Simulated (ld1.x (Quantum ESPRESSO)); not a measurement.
**Configuration tests for rhodium (TM)**

Rh (Z = 45), norm-conserving Troullier–Martins (Kleinman–Bylander form), made with ld1.x (Quantum ESPRESSO) 7.5 (PBE, scalar-relativistic). Core [Kr], reference 4d8 5s1 5p0. Waves: 5s (bound): rc 1.85 bohr; 5p (bound, empty): rc 3.75 bohr; 4d (bound): rc 1.75 bohr. Local part: the d channel. Core correction: none.

Energies are relative to the spin-unpolarised reference configuration 4d8 5s1 5p0; without spin polarisation the order of configurations can differ from experiment. The frozen-core shift is the all-electron ΔE with the core orbitals held at their reference shape minus the fully relaxed ΔE.

```csv
valence configuration,charge,ΔE all-electron (eV),error AE − PS (meV),frozen-core shift (meV)
4d8 5s0 5p0,+1,7.460,+14,+3.7
4d7 5s0 5p0,+2,26.971,+34,+58
4d6 5s0 5p0,+3,59.476,-61,+368
4d8.5 5s0.5 5p0,0,-0.631,-6.6,+8.5
4d5 5s0 5p0,+4,106.423,-376,+1157
4d7 5s2 5p0,0,2.479,-32,+41
4d8 5s0 5p1,0,3.603,+6.4,+1.4
```

Note: ghost states, extra bound levels that the all-electron valence spectrum of the same l lacks: s at -70.0 eV, p at -27.2 eV. A true bound ghost makes a file unfit for plane-wave use.

The run behind this took 1.8 s of wall time on one thread (processor not recorded).
